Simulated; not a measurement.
Results of a calculation; reference values are marked as such.
Q: The francium ion Fr4+, configuration [Hg] 6p3. Level of theory: scalar-relativistic Kohn-Sham, PBE, spin-polarised, spherical densities, finite nucleus; open shells are filled with parallel spins first (spin-orbit coupling, left out, can overturn this in heavy ions); Fermi nuclear charge, rms radius 5.6951 fm (a radial shooting solver on a logarithmic mesh with Libxc functionals). Some entries of the table are withheld. Estimate them.

| orbital | occ. | eigenvalue (hartree) | <1/r> (bohr^-1) | <r^2> (bohr^2) |
|---|---|---|---|---|
| 1s up | 1 | -3724.547 | 111.3 | 0.0003057 |
| 1s down | 1 | -3724.543 | 111.3 | 0.0003057 |
| 2s up | 1 | -682.6716 | 26.21 | 0.004600 |
| 2s down | 1 | -682.6700 | 26.21 | 0.004600 |
| 2p up | 3 | -577.5924 | 22.50 | 0.004005 |
| 2p down | 3 | -577.5897 | 22.50 | 0.004005 |
| 3s up | 1 | -169.5355 | 9.697 | 0.02949 |
| 3s down | 1 | -169.5333 | 9.697 | 0.02949 |
| 3p up | 3 | -139.9032 | 8.639 | 0.03102 |
| 3p down | 3 | -139.9007 | 8.639 | 0.03102 |
| 3d up | 5 | -111.8949 | 8.065 | 0.02575 |
| 3d down | 5 | -111.8926 | 8.065 | 0.02575 |
| 4s up | 1 | -42.15161 | 4.207 | 0.1384 |
| 4s down | 1 | -42.14794 | 4.207 | 0.1383 |
| 4p up | 3 | -32.44718 | 3.747 | 0.1597 |
| 4p down | 3 | -32.44329 | 3.747 | 0.1597 |
| 4d up | 5 | -21.91071 | 3.381 | 0.1764 |
| 4d down | 5 | -21.90637 | 3.381 | 0.1763 |
| 4f up | 7 | -10.47372 | 3.019 | 0.1862 |
| 4f down | 7 | -10.46898 | 3.020 | 0.1861 |
| 5s up | 1 | -9.63207 | 1.841 | 0.6283 |
| 5s down | 1 | -9.62170 | 1.841 | 0.6281 |
| 5p up | 3 | -6.76301 | 1.590 | 0.8054 |
| 5p down | 3 | -6.75243 | 1.591 | 0.8032 |
| 5d up | 5 | -3.59816 | 1.276 | 1.207 |
| 5d down | 5 | -3.57748 | 1.284 | 1.189 |
| 6s up | 1 | (1) | 0.7704 | 3.158 |
| 6s down | 1 | (2) | 0.7802 | 3.120 |
| 6p up | 3 | (3) | 0.6380 | 4.470 |
| 6p down | 0 | (4) | 0.6380 | 4.512 |

A: 
(1) 6s up eigenvalue (hartree): -2.46081
(2) 6s down eigenvalue (hartree): -2.37014
(3) 6p up eigenvalue (hartree): -1.78243
(4) 6p down eigenvalue (hartree): -1.68058

The run behind this needed 0.36 s of wall time on one thread (processor not recorded).
